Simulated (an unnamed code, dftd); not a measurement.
System: Al$_{2}$H$_{6}$, charge 0, singlet. Al2H6 (SMILES [AlH3].[AlH3]).
B3LYP-D3(BJ)/def2-TZVP minimum from the unnamed code:
```xyz
8

Al     1.3033    -0.0050    -0.0012
Al    -1.3033     0.0050     0.0012
H      0.0044     1.1447    -0.0016
H      1.9950    -0.0056     1.4092
H      1.9924    -0.0096    -1.4129
H     -0.0044    -1.1447     0.0016
H     -1.9924     0.0096     1.4129
H     -1.9950     0.0056    -1.4092
```

Quantity: atomisation energy (electronic, to ground-state atoms), in kJ/mol. UHF or UKS for unpaired electrons; spin-orbit terms are left out. CBS(X,Y): correlation extrapolated as X^-3, Hartree-Fock from the larger set. A bracket is a step between two methods taken in the basis named. The functionals are non-relativistic, so their misses hold any scalar relativity. 'core' is core correlation in cc-pwCVTZ (1s frozen past Ne), 'X2C' scalar relativity in cc-pVTZ-DK, both at CCSD(T). Where a partner has so few electrons that a lower coupled-cluster level is exact, that level stands in.

Compared with CCSD(T)/CBS(cc-pV(T+d)Z,cc-pV(Q+d)Z) + [CCSDT(Q) - CCSD(T)]/cc-pV(T+d)Z + core + X2C (unnamed code): 1943.6 kJ/mol.

Question: Rank these levels by how close they come to it, closest first: wB97M-V/def2-TZVPD (unnamed code); r2SCANh/def2-TZVPD (unnamed code); B3LYP-D3(BJ)/def2-TZVPD (unnamed code + dftd3).

Answer: B3LYP-D3(BJ)/def2-TZVPD (1939.8 kJ/mol, difference -3.8), wB97M-V/def2-TZVPD (1939.4 kJ/mol, difference -4.2), r2SCANh/def2-TZVPD (1937.2 kJ/mol, difference -6.4)
